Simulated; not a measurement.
The numbers below are computed, except where a source is named.
Minus the highest occupied eigenvalue as an estimate of the ionisation energy, Np20+ to Np39+. The LB94 potential has the -1/r tail that LDA and GGA lack but no energy functional. Code: a radial shooting solver on a logarithmic mesh with Libxc functionals. Model: Dirac Kohn-Sham, LB94 model potential, spin-unpolarised, spherical densities, finite nucleus; open shells fill j = l - 1/2 first; Fermi nuclear charge, rms radius 5.7436 fm.

species           configuration   HOMO  -e(HOMO) (eV)  <r> (bohr)  IE, NIST (eV)    kind
Np20+             [Xe] 4f14 5d5  5d5/2         497.39       0.785            495  theory
Np21+             [Xe] 4f14 5d4  5d3/2         538.47       0.759            535  theory
Np22+             [Xe] 4f14 5d3  5d3/2         569.00       0.751            565  theory
Np23+             [Xe] 4f14 5d2  5d3/2         599.99       0.743            596  theory
Np24+             [Xe] 4f14 5d1  5d3/2         631.46       0.736            626  theory
Np25+                 [Xe] 4f14  5p3/2         767.39       0.692            770  theory
Np26+    [Kr] 4d10 4f14 5s2 5p5  5p3/2         801.21       0.687            810  theory
Np27+    [Kr] 4d10 4f14 5s2 5p4  5p3/2         835.42       0.682            850  theory
Np28+    [Kr] 4d10 4f14 5s2 5p3  5p3/2         870.07       0.676            880  theory
Np29+    [Kr] 4d10 4f14 5s2 5p2  5p1/2         983.37       0.618            980  theory
Np30+    [Kr] 4d10 4f14 5s2 5p1  5p1/2         1021.6       0.613           1020  theory
Np31+        [Kr] 4d10 4f14 5s2  5s1/2         1129.0       0.598           1130  theory
Np32+        [Kr] 4d10 4f14 5s1  5s1/2         1168.9       0.594           1170  theory
Np33+            [Kr] 4d10 4f14  4f7/2         1356.1       0.335           1280  theory
Np34+            [Kr] 4d10 4f13  4f7/2         1420.8       0.331           1360  theory
Np35+            [Kr] 4d10 4f12  4f7/2         1486.6       0.328           1430  theory
Np36+            [Kr] 4d10 4f11  4f7/2         1553.5       0.324           1510  theory
Np37+            [Kr] 4d10 4f10  4f7/2         1621.4       0.321           1590  theory
Np38+             [Kr] 4d10 4f9  4f7/2         1690.4       0.318           1670  theory
Np39+             [Kr] 4d10 4f8  4f7/2         1760.5       0.314           1740  theory

Reference values: NIST Atomic Spectra Database (exp. = measured, semi-emp. = semi-empirical, theory = theoretical value adopted there). Spin polarisation and multiplet splitting are left out.

Beside tabulated values, note that spin-unpolarised runs miss the spin-polarisation part of the exchange energy of open shells.

Time and hardware: 20 timed runs behind this needed 0.24 to 0.33 s of wall time each (median 0.29 s), on one thread (processor not recorded).
